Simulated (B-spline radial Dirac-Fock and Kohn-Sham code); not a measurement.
## Relativistic shifts of the levels of Hs⁸⁶⁺

System: hassium as Hs⁸⁶⁺, [Ar] 3d4 (predicted ground configuration).

Both columns are ΔSCF binding energies of the configuration average from a radial atomic solver: non-relativistic Hartree-Fock with a point nucleus, and Dirac-Fock with a finite nucleus and the Coulomb interaction alone, averaged over the two j levels with weights 2j+1.

```
shell  Hartree-Fock (eV)  Dirac-Fock (eV)  shift (eV)  shift (%)
   1s           148350.7         182202.0   +33851.27     +22.82
   2s            32627.8          42584.4    +9956.54     +30.52
   2p            31966.6          35644.0    +3677.40     +11.50
   3s            13227.5          16208.5    +2980.97     +22.54
   3p            12927.1          14222.1    +1294.96     +10.02
   3d            12480.9          12668.5     +187.58      +1.50
```

Relativity binds 1s, 2s, 2p, 3s, 3p, 3d more strongly, among those listed most of all 2s in relative terms.

Values without a named source are computed, but for edge energies of neutral atoms, which are taken from tables.
